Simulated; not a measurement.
`[CH3][Ti]([Cl])([Cl])[Cl]` + CH₃SH → `C[S][Ti]([Cl])([Cl])[Cl]` + CH₄ at 600 K and 1 bar (ligand exchange at a Ti–C bond).

Isolated molecules relaxed with PBE0-D4/def2-TZVP; ΔE leaves out vibrations. CCSD(T)/CBS is the MP2 limit (def2-TZVPP, def2-QZVPP) plus CCSD(T) − MP2 in def2-TZVPP, frozen cores. This one scheme is used for every species. For Ti outer-core shells are correlated without core-valence functions, which leaves a few kJ/mol of doubt a bond. Scalar relativity is left out up to krypton. One conformer a species, not always the lowest.

```csv
species,CCSD(T)/CBS energy (Eh),H − E (kJ/mol),S (J/(mol·K))
`[CH3][Ti]([Cl])([Cl])[Cl]`,-2268.31189,165.2,465.0
CH₃SH,-438.22835,152.3,296.8
`C[S][Ti]([Cl])([Cl])[Cl]`,-2666.12638,185.9,535.6
CH₄,-40.46206,140.4,215.7
```

H − E and S are ideal-gas, rigid-rotor, harmonic terms from PBE0-D4/def2-TZVP, for one conformer and one mirror image of each species. 1 Eh = 2625.50 kJ/mol, R = 8.31446 J/(mol·K).

Q: By hand: ΔE, ΔH, ΔS and ΔG.

A: ΔE = (-2666.12638) + (-40.46206) − (-2268.31189) − (-438.22835) = -0.04820 Eh = -126.5 kJ/mol. Δ(H − E) = 185.9 + 140.4 − 165.2 − 152.3 = 8.8, so ΔH = -117.7 kJ/mol. ΔS = 535.6 + 215.7 − 465.0 − 296.8 = -10.5 J/(mol·K). ΔG = -117.7 − 600 × (-10.5)/1000 = -111.4 kJ/mol.

Q: By hand: the equilibrium constant, and the temperature at which ΔG would vanish if ΔH and ΔS stayed fixed.

A: log₁₀ K = −ΔG/(RT ln 10) = 9.7. ΔG = 0 at ΔH/ΔS = 11210 K, far beyond where these terms or the molecules hold.

The number of gas molecules stays the same, so ΔS is small and ΔH decides. A doubt of 5 kJ/mol in ΔE shifts log₁₀ K by 0.4 here. Other conformers and mirror images would add mixing entropy, several J/(mol·K) or more a flexible species. Modes under 60 cm⁻¹, often nearly free rotors, make the harmonic entropy too high. These are equilibria of isolated gas molecules and say nothing of rates. Largest T1 diagnostic: 0.026 (customary marks: 0.02 for closed shells, 0.045 for open ones).

Wall-clock times of runs on species here (5 to 9 atoms): PBE0-D4/def2-TZVPP single point (4 runs), 0.25 to 4.6 s each on 2 to 8 threads; PBE0-D4/def2-TZVP relaxation (4 runs), 0.85 to 28 s each on 2 to 8 threads; MP2/def2-QZVPP single point (2 runs), 18 to 21 s each on 4 to 8 threads; CCSD(T)/def2-TZVPP single point (4 runs), 0.55 s to 5.7 min each on 2 to 8 threads. They ran on various AMD EPYC, Arm Neoverse and Intel Xeon processors (where recorded). Some hosts were shared, so the times are rough. The program was a development build.
